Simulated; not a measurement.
Results of a calculation; reference values are marked as such.
Initial-state core-level shifts of neutral flerovium when its valence configuration changes from [Rn] 5f14 6d10 7s2 7p2. Code: a radial shooting solver on a logarithmic mesh with Libxc functionals. Model: Dirac Kohn-Sham, PBEsol, spin-unpolarised, spherical densities, finite nucleus; open shells fill j = l - 1/2 first; Fermi nuclear charge, rms radius 6.1 fm (estimated from 0.836 A^(1/3) + 0.57 fm). Shifts are changes of the shell-averaged eigenvalues in eV (positive: less bound); the change of the density at the nucleus, which sets a Mossbauer isomer shift, is in e/bohr^3, on a base of 4.189e+07.

| valence | 3d | 4f | 5s | 5p | density at nucleus |
|---|---|---|---|---|---|
| 5f14 6d10 7s1 7p3 | -3.011 | -3.023 | -3.024 | -3.021 | -2306 |
| 5f14 6d9 7s2 7p3 | -5.082 | -5.047 | -5.018 | -5.008 | +648 |
| 5f13 6d10 7s2 7p3 | -15.709 | -15.359 | -14.422 | -13.879 | +2037 |
| 5f13.5 6d10 7s2 7p2.5 | -7.838 | -7.670 | -7.214 | -6.948 | +1013 |
| 5f13.5 6d8 7s2 7p4.5 | -17.783 | -17.518 | -16.977 | -16.683 | +2311 |
| 5f14 6d10 7s1.5 7p2.5 | -1.568 | -1.574 | -1.574 | -1.573 | -1116 |
| 5f13 6d10 7s1 7p4 | -18.446 | -18.106 | -17.167 | -16.620 | -595 |
| 5f14 6d9.5 7s1.5 7p3 | -4.035 | -4.024 | -4.011 | -4.005 | -853 |
| 5f13 6d9 7s2 7p4 | -20.721 | -20.321 | -19.338 | -18.780 | +2695 |

Time and hardware: 10 timed runs behind this took 0.19 to 0.2 s of wall time each (median 0.2 s), on one thread (processor not recorded).
